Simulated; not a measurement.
Reaction (redistribution): `F[BH][SnH2][SiH3]` + `CC(C)[SiH3]` → `CC([SiH3])BF` + `[CH3][SnH2][SiH3]`

Isolated molecules relaxed with PBE0-D4/def2-TZVP; ΔE leaves out vibrations. CBS: MP2 limit from def2 TZ/QZ plus the TZ coupled-cluster correction, frozen cores. Functionals use def2-TZVPP. HSE06 is defined as in plane-wave codes. Elements past krypton have def2 core potentials. For Sn outer-core shells are correlated without core-valence functions, which leaves a few kJ/mol of doubt a bond. Each species was taken in one conformer, which may not be the lowest.

(1) Is it downhill or uphill in electronic energy at CCSD(T)/CBS, and by how much? (An estimate is asked.)

(2) What do these levels give: r2SCAN-D4, B97M-V, r2SCAN0-D4, BHLYP-D4, r2SCAN0, HSE06, CAM-B3LYP, RPA@PBE/def2-TZVPP, CCSD/def2-SVP, CCSD(T)/def2-TZVPP, HF/def2-QZVPP, MP2/CBS(def2)? (Best estimate.)

(3) What do rigid-rotor, harmonic-oscillator terms from PBE0-D4/def2-TZVP frequencies (298.15 K, 1 bar) make of the CCSD(T)/CBS value? (Estimate.)

Largest T1 diagnostic among the species: 0.014.

Answers

(1) The calculation gave: Downhill: ΔE = -63.1 kJ/mol.

(2) The calculation gave: r2SCAN-D4 -63.3, B97M-V -67.1, r2SCAN0-D4 -63.3, BHLYP-D4 -62.5, r2SCAN0 -63.3, HSE06 -59.4, CAM-B3LYP -61.5, RPA@PBE/def2-TZVPP -58.2, CCSD/def2-SVP -53.7, CCSD(T)/def2-TZVPP -62.2, HF/def2-QZVPP -61.4, MP2/CBS(def2) -67.6 kJ/mol.

(3) The program gave: ΔZPE = -3.3 kJ/mol, ΔH = -65.9 kJ/mol, ΔS = 1 J/(mol·K), ΔG = -66.3 kJ/mol. Modes under 50 cm⁻¹ make the entropy rough.

From BLYP to BHLYP (50 % exact exchange), in def2-TZVPP and without D4, ΔE moves by −3.6 kJ/mol. At CCSD(T), def2-SVP lies +9.7 kJ/mol from the extrapolated value and def2-TZVPP +0.9 kJ/mol. Leaving LDA and LC-ωPBE aside and taking each functional with its dispersion term where it has one, the values, not all of them listed here, spread over 11.4 kJ/mol, from B97M-V to revPBE-D4.

Wall-clock times of runs on species here (10 to 14 atoms): revPBE-D4/def2-TZVPP single point (4 runs), 1.6 to 2.2 s each; LC-wPBE/def2-TZVPP single point (4 runs), 2 to 3 s each; r2SCAN-D4/def2-TZVPP single point (4 runs), 2.9 to 4.2 s each; r2SCAN0-D4/def2-TZVPP single point (4 runs), 3 to 4.4 s each; MP2/def2-QZVPP single point (4 runs), 15 to 27 s each; PBE0-D4/def2-TZVP vibrational analysis (4 runs), 1.7 to 2.5 min each. They ran on 4 threads of AMD EPYC 7B13 or Intel Xeon 6975P-C (where recorded). Some hosts were shared, and the program was a development build.
